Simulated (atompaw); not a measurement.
## Cutoff test, iron, PAW (atompaw)

atompaw 4.2.0.5 input, output lines left out:

```
Fe 26
GGA-PBE scalarrelativistic loggrid 1500 logderivrange -3 5 201
4 4 3 0 0 0
4 0 1
4 1 0
3 2 6
0 0 0
c
c
c
v
c
c
v
v
2
2.40 2.05 1.70 2.15
y
-0.55
n
y
2.3
n
y
-0.65
n
custom rrkj vanderbiltortho besselshape
bessel
2.40
2.15
2.40
2.40
0.85
0.85
```

The pseudo-atom Hamiltonian at the reference potential is diagonalised in spherical Bessel functions j_l(qr) that vanish at 20 bohr, with q² up to the cutoff. All-electron valence levels (Ry): 4s -0.9062, 4p -0.5394, 3d -1.1728.

How do the lowest levels (Ry) of each channel move with the cutoff, and are there ghosts?

```csv
cutoff (Ry),s #1,p #1,p #2,d #1,f #1,Σ f·Δε (mRy)
8,-0.9061,-0.5393,-0.1596,-0.2435,-0.0547,5575.1
18,-0.9062,-0.5394,-0.1597,-0.2817,-0.0547,5345.8
35,-0.9062,-0.5394,-0.1597,-0.3715,-0.0547,4806.8
55,-0.9062,-0.5394,-0.1597,-0.6522,-0.0547,3122.3
80,-0.9062,-0.5394,-0.1597,-0.9898,-0.0547,1096.9
120,-0.9062,-0.5394,-0.1597,-1.1625,-0.0547,61.0
200,-0.9062,-0.5394,-0.1597,-1.1720,-0.0547,3.8
350,-0.9062,-0.5394,-0.1597,-1.1726,-0.0547,0.1
400,-0.9062,-0.5394,-0.1597,-1.1726,-0.0547,0.0
```

Result: no extra level below or beside the all-electron valence levels (s, p, d, f tested); 10 mRy is reached at 160 Ry and 1 mRy at 260 Ry.

Time and hardware: the atompaw run behind this took 3 s of wall time on one thread (processor not recorded).
